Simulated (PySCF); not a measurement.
A side-by-side comparison of computed properties.

First species: cis-Si(py)2Cl4, C₁₀H₁₀Cl₄N₂Si.
SMILES: `Cl[Si](Cl)(Cl)(Cl)(<-n1ccccc1)<-n1ccccc1`

Second species: C6H7BO2S.
InChI=1S/C6H7BO2S/c8-7(9)5-1-3-6(10)4-2-5/h1-4,8-10H

Levels: wB97X-D/def2-SVPD for HOMO energy, LUMO energy, HOMO–LUMO gap and static isotropic polarisability; TDDFT wB97X-D/def2-SVPD for lowest singlet excitation; TDA wB97X-D/def2-SVPD for lowest triplet excitation (Tamm–Dancoff). Geometries: PBE0-D3(BJ)/def2-SVP. Each species is one conformer at its optimised geometry, gas phase, non-relativistic unless stated. Electronic properties by PySCF.

Dipoles, sizes and rotational constants follow the conformer. The torsions of the flexible species, by atom-mapped SMILES:
- `[OH:1][B:2]([OH:3])[c:4]1[cH:5][cH:6][c:7]([SH:8])[cH:9][cH:10]1`: O1–B2–C4–C5 -11°, H–O1–B2–O3 176°, H–O3–B2–O1 -1°, H–S8–C7–C6 -179°

Values for the first species:

```
HOMO energy                              : -9.19 eV
LUMO energy                              : -0.58 eV
HOMO–LUMO gap                            : 8.61 eV
Lowest singlet excitation                : 5.17 eV
Lowest triplet excitation (Tamm–Dancoff) : 4.21 eV
Static isotropic polarisability          : 203.1 au
```

Task: Estimate the same properties for the second species, and the change in each.

Result: 
| property | first | second | second less first |
| --- | --- | --- | --- |
| HOMO energy | -9.19 eV | -8.25 eV | +0.94 eV |
| LUMO energy | -0.58 eV | 0.64 eV | +1.22 eV |
| HOMO–LUMO gap | 8.61 eV | 8.89 eV | +0.28 eV |
| lowest singlet excitation | 5.17 eV | 4.97 eV | -0.20 eV |
| lowest triplet excitation (Tamm–Dancoff) | 4.21 eV | 3.70 eV | -0.51 eV |
| static isotropic polarisability | 203.1 au | 114.2 au | -88.9 au |

On the first: The principal polarisabilities are 169.1, 211.2 and 228.9 au; their mean is the isotropic value. The vertical singlet–triplet gap S1 − T1 is 0.96 eV (TDDFT singlet less Tamm–Dancoff triplet).

On the second: S1 lies 3.92 eV below the HOMO–LUMO gap; its leading configuration is HOMO→LUMO+1, weight 0.65. In wavenumbers S1 is 40100 cm⁻¹ (1 eV = 8065.54 cm⁻¹).

Run times: of two timed runs behind this (TDDFT wB97X-D/def2-SVPD; inputs of 17 to 27 atoms), the shorter needed 3 min of wall time and the longer 7.3 min, on 1 to 2 threads of Intel Xeon 6975P-C or Intel Xeon Platinum 8488C. The hosts were shared, so the times are rough.
